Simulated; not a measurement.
The lutetium ion Lu2+, 69 electrons, occupied as [Kr] 4d10 4f14 5s1 5p6 6s1 6p1 (not the ground configuration). All-electron calculation, scalar-relativistic Kohn-Sham, revPBE, spin-polarised, spherical densities, point nucleus; open shells are filled with parallel spins first (spin-orbit coupling, left out, can overturn this in heavy ions). Program: a radial shooting solver on a logarithmic mesh with Libxc functionals.

X-ray form factor f0, the Fourier transform of the density (f0(0) = 69):

sin(theta)/lambda (1/angstrom),f0 (electrons)
0.05,68.082
0.1,65.744
0.15,62.754
0.2,59.581
0.25,56.361
0.3,53.136
0.4,46.925
0.5,41.425
0.6,36.744
0.8,29.339
1,23.949
1.25,19.476
1.5,16.719
2,13.218

Time and hardware: the run behind this needed 0.41 s of wall time on one thread (processor not recorded).
